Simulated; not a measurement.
Reactions of `CS[SiH]1CC1`.

Isolated molecules relaxed with PBE0-D4/def2-TZVP; ΔE leaves out vibrations. CCSD(T)/CBS is the MP2 limit (def2-TZVPP, def2-QZVPP) plus CCSD(T) − MP2 in def2-TZVPP, frozen cores. This one scheme is used for every species. Functionals use def2-TZVPP. Each species was taken in one conformer, which may not be the lowest.

```tsv
reaction	B2PLYP (kJ/mol)	ωB97M-V (kJ/mol)	CCSD/CBS(def2) (kJ/mol)	HF/CBS(def2) (kJ/mol)
`CS[SiH]1CC1` + HCl → `Cl[SiH]1CC1` + CH₃SH	-37	-36	-36	-52
`CS[SiH]1CC1` → `C[SiH2]CC=S`	-12	0	-5	-23
`CS[SiH]1CC1` + `SS[SiH2]Cl` → `Cl[SiH2][SiH]1CC1` + `CSSS`	112	119	119	131
`CS[SiH]1CC1` → `C[SiH2]C(C)=S`	-8	4	-2	-17
`CS[SiH]1CC1` → `C1CSC[SiH2]1`	-48	-51	-55	-57
`CS[SiH]1CC1` + H–F → `F[SiH]1CC1` + CH₃SH	-73	-69	-68	-99
`CS[SiH]1CC1` + PH₃ → `P[SiH]1CC1` + CH₃SH	32	34	32	34
`CS[SiH]1CC1` → `C=CCS[SiH3]`	-9	0	-10	-36
`CS[SiH]1CC1` + `C#CN` → `C#CNC` + `S[SiH]1CC1`	14	16	15	8
`CS[SiH]1CC1` + H₂ → `C1C[SiH2]1` + CH₃SH	32	37	33	10
```

Q: Give the CCSD(T)/CBS values in the same order. (An estimate is asked.)

A: Computed: -33, -6, 115, -4, -54, -61, 32, -9, 17, 40 kJ/mol.

Largest T1 diagnostic: 0.015, for `C[SiH2]CC=S`.

Wall-clock times of runs on species here (2 to 13 atoms): PBE0-D4/def2-TZVPP single point (20 runs), 0.05 to 5.5 s each; PBE0-D4/def2-TZVP vibrational analysis (19 runs), 0.15 s to 4.2 min each. They ran on 2 to 4 threads of various Arm Neoverse and Intel Xeon processors (where recorded). Some hosts were shared with other jobs. The program was a development build.
